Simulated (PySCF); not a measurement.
**Substituent effects on chemical shifts**

Parent skeleton `[OH:1][SiH:2]([OH:3])[O:4][SiH3:5]`; one hydrogen on atom 5 is replaced by X. Hydrogens on one atom are averaged.

PySCF calculation with PBE0/pcSseg-1 with gauge-including orbitals and geometry: GFN2-xTB; gas phase, non-relativistic Hamiltonian, averaged over atoms made equivalent by symmetry, fast rotation or ring inversion, single conformer.

Chemical shifts δ = σref − σ; ¹⁷O (336.08 ppm) vs H2O; ²⁹Si (349.16 ppm), ¹H (31.72 ppm) vs TMS, all at this level.

Parent (X = H): O1/O3 52.4, Si2 -63.9, O4 52.9, Si5 -45.2, H(Si2) 4.58, H(Si5) 5.20 ppm. Effects are Δδ = δ(X) − δ(H), positive for deshielding.

**Question.** Give Δδ (ppm) for X = COOCH3, CONH2, PH2, OiPr, OSiH3, CF3, nPr, OCH3, NHCHO.

**Answer.** 
```
     X                    SMILES  O1/O3   Si2     O4    Si5  H(Si2)  H(Si5)
COOCH3   COC(=O)[SiH2]O[SiH](O)O  +12.3  +1.7  +15.5  -11.4   -0.31   -0.08
 CONH2    NC(=O)[SiH2]O[SiH](O)O  +15.1  +2.7  +10.2  -11.4   -0.32   +0.03
   PH2         O[SiH](O)O[SiH2]P   +7.0  +1.3  +21.8  +19.1   -0.33   +0.53
  OiPr    CC(C)O[SiH2]O[SiH](O)O   +1.9  +1.3  +41.5   -1.9   -0.03   +0.01
 OSiH3   O[SiH](O)O[SiH2]O[SiH3]   +4.7  -1.5  +61.2   -2.7   -0.14   -0.24
   CF3  O[SiH](O)O[SiH2]C(F)(F)F   +2.1  -1.6  +13.1   +0.0   -0.18   -0.15
   nPr       CCC[SiH2]O[SiH](O)O   +3.2  -1.1  +17.0  +22.1   -0.03   +0.00
  OCH3        CO[SiH2]O[SiH](O)O   +8.7  +2.1  +42.0   +9.6   -0.30   -0.22
 NHCHO      O=CN[SiH2]O[SiH](O)O   +8.1  +0.2  +43.3   -9.2   -0.22   -0.15
```

**Question.** Which position responds most, and to which substituents?

**Answer.** O4: from +10.2 ppm with CONH2 to +61.2 ppm with OSiH3.

Unscaled 17O shifts of doubly bonded oxygen tend to come out too high, by tens of ppm or more. Experimental scales use liquid or dissolved standards, which lie at an offset from isolated H2O (liquid H2O: subtract about 36 ppm).

Cost: 10 timed runs behind this (PBE0/pcSseg-1 NMR shielding; inputs of 11 to 21 atoms) took 9.1 s to 1.9 min of wall time each (median 38 s), on one thread of Arm Neoverse N1 or Arm Neoverse V1. The hosts were shared with other jobs.
